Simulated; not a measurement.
Reactions of `CC(C)(C)[NH][Zr]([F])([F])[F]`.

Program: an electronic-structure code. Geometries: PBE0-D4/def2-TZVP. ΔE: electronic, gas phase. CCSD(T)/CBS adds triple-zeta CCSD(T) − MP2 to the extrapolated MP2 energy (def2 sets, frozen cores). This one scheme is used for every species. Functionals use def2-TZVPP. def2 core potentials past Kr. For Ge, I, Te, Zr outer-core shells are correlated without core-valence functions, which leaves a few kJ/mol of doubt a bond. Scalar relativity is left out up to krypton. Each species was taken in one conformer, which may not be the lowest.

| reaction | CCSD/CBS(def2) (kJ/mol) | B97M-V (kJ/mol) |
| --- | --- | --- |
| `CC(C)(C)[NH][Zr]([F])([F])[F]` + `CNC=O` → `CN(C)C=O` + `CC(C)[NH][Zr]([F])([F])[F]` | 32 | 30 |
| `CC(C)(C)[NH][Zr]([F])([F])[F]` + `C[Si](C)(F)F` → `CC(C)(C)C[Si](C)(F)F` + `[NH2][Zr]([F])([F])[F]` | 4 | 4 |
| `CC(C)(C)[NH][Zr]([F])([F])[F]` + `[GeH3][TeH]` → `[CH3][GeH2][TeH]` + `CC(C)[NH][Zr]([F])([F])[F]` | -24 | -17 |
| `CC(C)(C)[NH][Zr]([F])([F])[F]` + `[CH3][GeH]([F])[Cl]` → `[F][Zr]([F])([F])[Cl]` + `[CH3][GeH]([F])[NH]C(C)(C)C` | -24 | -25 |
| `CC(C)(C)[NH][Zr]([F])([F])[F]` + `FB(F)S` → `CSB(F)F` + `CC(C)[NH][Zr]([F])([F])[F]` | 22 | 22 |
| `CC(C)(C)[NH][Zr]([F])([F])[F]` + `COB(O)O` → `COB(O)OC` + `CC(C)[NH][Zr]([F])([F])[F]` | 69 | 66 |
| `CC(C)(C)[NH][Zr]([F])([F])[F]` + `[OH][Ge][F]` → `CC(C)(C)[O][Ge][F]` + `[NH2][Zr]([F])([F])[F]` | 16 | 10 |
| `CC(C)(C)[NH][Zr]([F])([F])[F]` + HCl → `[F][Zr]([F])([F])[Cl]` + tert-butylamine | -81 | -93 |
| `CC(C)(C)[NH][Zr]([F])([F])[F]` + `N=C=O` → `O=C=[N][Zr]([F])([F])[F]` + tert-butylamine | -57 | -62 |
| `CC(C)(C)[NH][Zr]([F])([F])[F]` + HI → `[F][Zr]([F])([F])[I]` + tert-butylamine | -70 | -72 |

(1) Give the CCSD(T)/CBS values in the same order. (Best estimate.)

Largest T1 diagnostic: 0.018, for `O=C=[N][Zr]([F])([F])[F]`.

Answers

(1) The program gave: 33, 5, -23, -24, 23, 71, 18, -78, -52, -69 kJ/mol.

Wall-clock times of runs on species here (2 to 23 atoms): PBE0-D4/def2-TZVPP single point (24 runs), 0.2 to 13 s each on 2 to 6 threads, plus one NVIDIA H100 GPU for 5 of the runs; PBE0-D4/def2-TZVP vibrational analysis (20 runs), 1.5 s to 5.1 min each on 2 to 4 threads, plus one NVIDIA H100 GPU for 2 of the runs. They ran on various AMD EPYC, Arm Neoverse and Intel Xeon processors (where recorded). Some hosts and some GPUs were shared with other jobs. The program was a development build.
